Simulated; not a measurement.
A set of 12 reactions (ligand exchange), with CCSD(T)/CBS values in kJ/mol:

```
                                                           reaction     ΔE
  `[SiH3][SiH2]OBCl` + `O[SiH2]S` → `O[SiH2]S[SiH2][SiH3]` + `OBCl`   13.3
                    `CC[C](=O)[ZnH]` + NH₃ → `[NH2][ZnH]` + `CCC=O`  -42.3
            `O=C=N[Si](F)(Cl)Cl` + H₂S → `F[Si](S)(Cl)Cl` + `N=C=O`   39.4
           `C[SiH2][SiH2]O` + `B[SeH]` → `B[Se][SiH2]C` + `O[SiH3]`  -72.2
`O[SiH2][SiH2]O[SiH3]` + `C=NCS` → `C=NCS[SiH3]` + `O[SiH2][SiH2]O`   43.6
                 `[OH][AlH2]` + `NC(O)=S` → `NC(=S)[O][AlH2]` + H₂O   29.4
                         `S[SiH](S)Cl` + HCl → `S[SiH](Cl)Cl` + H₂S  -36.3
                 `BB[SiH2]C` + `O=C[SeH]` → `B[Se]C=O` + `B[SiH2]C`  -81.3
                      `BC1BOCO1` + `N=CCl` → `B/N=C\Cl` + `B1COCO1`  -98.4
                   `C#C[SiH](OC)OC` + HCl → `CO[SiH](Cl)OC` + `C#C`  -66.0
   `O[Si@H](Cl)C[Si@@H](O)F` + `BO` → `BO[SiH](O)F` + `C[SiH](O)Cl`  -85.7
               `CO[Si](F)(F)SC` + CH₃NH₂ → `CN[Si](F)(F)OC` + CH₃SH  -15.6
```

Calculated with an electronic-structure code (gas phase, PBE0-D4/def2-TZVP geometries, no zero-point term in ΔE). CBS: MP2 limit from def2 TZ/QZ plus the TZ coupled-cluster correction, frozen cores. This one scheme is used for every species. DFT in def2-TZVPP. For Se outer-core shells are correlated without core-valence functions, which leaves a few kJ/mol of doubt a bond. Scalar relativity is left out up to krypton. Each species was taken in one conformer, which may not be the lowest.

Give the mean, mean absolute and largest difference (level minus CCSD(T)/CBS, kJ/mol) for: PBE-D4, r2SCAN-D4, PBE0-D4, ωB97X-V, ωB97M-V, B2PLYP, PBE, CCSD(T)/def2-TZVPP, HF/def2-QZVPP, MP2/def2-QZVPP, SCS-MP2/def2-QZVPP, HF/CBS(def2), MP2/CBS(def2), CCSD/CBS(def2). (Estimate.)

Computed: 
| level | mean | mean absolute | largest |
| --- | --- | --- | --- |
| PBE-D4 | 2.7 | 12.0 | 20.7 |
| r2SCAN-D4 | 1.5 | 5.6 | 17.5 |
| PBE0-D4 | 1.5 | 7.5 | 14.3 |
| ωB97X-V | 1.9 | 3.1 | 9.7 |
| ωB97M-V | 1.1 | 3.1 | 9.0 |
| B2PLYP | 0.5 | 4.6 | -10.9 |
| PBE | 2.3 | 10.9 | 20.9 |
| CCSD(T)/def2-TZVPP | 1.6 | 2.3 | 4.7 |
| HF/def2-QZVPP | 0.1 | 13.7 | -31.9 |
| MP2/def2-QZVPP | -2.4 | 3.1 | -10.8 |
| SCS-MP2/def2-QZVPP | -1.2 | 4.2 | -7.6 |
| HF/CBS(def2) | 0.1 | 13.8 | -32.3 |
| MP2/CBS(def2) | -3.0 | 3.8 | -12.3 |
| CCSD/CBS(def2) | 0.1 | 2.5 | -4.5 |

The largest T1 diagnostic in the set is 0.018, for `N=C=O` (customary mark 0.02).

CCSD(T)/CBS is a level of theory with its own doubt, and the functionals carry their triple-zeta basis error, so these figures describe this set and don't rank the functionals.

Wall-clock times of runs on species here (2 to 15 atoms): PBE-D4/def2-TZVPP single point (46 runs), 0.2 to 23 s each on 2 to 4 threads, plus one NVIDIA H100 GPU for 6 of the runs; B97M-V/def2-TZVPP single point (35 runs), 0.55 to 25 s each on 2 to 4 threads; CCSD(T)/def2-QZVPP single point (12 runs), 0.95 s to 4.8 min each on 2 to 4 threads, plus one NVIDIA H100 GPU for one of the runs; PBE0-D4/def2-TZVP vibrational analysis (34 runs), 0.8 s to 4 min each on 2 to 4 threads. They ran on various AMD EPYC, Arm Neoverse and Intel Xeon processors (where recorded). Some hosts and some GPUs were shared, and the program was a development build.
